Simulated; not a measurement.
All-electron atom: Nd in [Xe] 4f4 6s2. All-electron calculation, Dirac Kohn-Sham, PBEsol, spin-unpolarised, spherical densities, point nucleus; open shells fill j = l - 1/2 first. Program: a radial shooting solver on a logarithmic mesh with Libxc functionals.

Radial electron density D(r) = 4 pi r^2 rho(r):

| r (bohr) | D(r) (e/bohr) |
|---|---|
| 0.003359 | 21.35 |
| 0.00391 | 26.26 |
| 0.004588 | 32.28 |
| 0.005342 | 38.77 |
| 0.006268 | 46.27 |
| 0.007298 | 53.79 |
| 0.008496 | 61.33 |
| 0.00997 | 68.73 |
| 0.01161 | 74.64 |
| 0.01351 | 78.83 |
| 0.01586 | 80.85 |
| 0.01846 | 80.34 |
| 0.02149 | 77.86 |
| 0.02522 | 74.24 |
| 0.02936 | 71.53 |
| 0.03418 | 71.38 |
| 0.04011 | 75.42 |
| 0.04669 | 83.22 |
| 0.05436 | 92.98 |
| 0.06379 | 101.5 |
| 0.07426 | 104.2 |
| 0.08645 | 99.68 |
| 0.1014 | 89.49 |
| 0.1181 | 80.25 |
| 0.1386 | 77.29 |
| 0.1613 | 82.20 |
| 0.1878 | 89.23 |
| 0.2204 | 89.35 |
| 0.2566 | 77.50 |
| 0.2987 | 58.02 |
| 0.3506 | 40.46 |
| 0.4081 | 34.46 |
| 0.4751 | 37.28 |
| 0.5575 | 40.80 |
| 0.6491 | 38.05 |
| 0.7556 | 29.74 |
| 0.8867 | 20.15 |
| 1.032 | 13.97 |
| 1.202 | 10.88 |
| 1.41 | 9.046 |
| 1.642 | 7.205 |
| 1.911 | 5.067 |
| 2.243 | 3.043 |
| 2.611 | 1.754 |
| 3.064 | 1.065 |
| 3.567 | 0.7890 |
| 4.153 | 0.6339 |
| 4.873 | 0.4679 |
| 5.673 | 0.2975 |
| 6.605 | 0.1542 |
| 7.751 | 0.06145 |
| 9.023 | 0.02042 |
| 10.5 | 0.005253 |
| 12.33 | 0.0009157 |
| 14.35 | 0.0001245 |

D(r) has 4 maxima, at r = 0.0165, 0.0731, 0.205, 0.567 bohr, and minima at 0.0321, 0.135, 0.411 bohr, inside which lie 2.02, 11.23, 29.12 electrons.

Timing: the calculation behind this took 0.23 s of wall time on one thread (processor not recorded).
